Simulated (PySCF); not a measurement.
Vertical excitations of a molecule C2H4N2OSi from TDA-PBE/def2-SVPD run with PySCF 2.14.0, as energy in eV (oscillator strength): 2.66 (0.000), 3.25 (0.001), 4.85 (0.011), 5.25 (0.034), 5.43 (0.008), 5.59 (0.003), 5.63 (0.005), 6.16 (0.041), 6.17 (0.002), 6.25 (0.013). Lowest triplet (TDA): 2.23 eV. The structure is a stationary point at r2SCAN-D4/def2-SVP. The values are those of a single conformer.

Q: Which molecule gave these data?
A. O[Si@H]1C=NC=N1
B. N#C/N=C\[SiH2]O
C. N#C/C=N/[SiH2]O
D. N#C/N=C/O[SiH3]

A: A, O[Si@H]1C=NC=N1
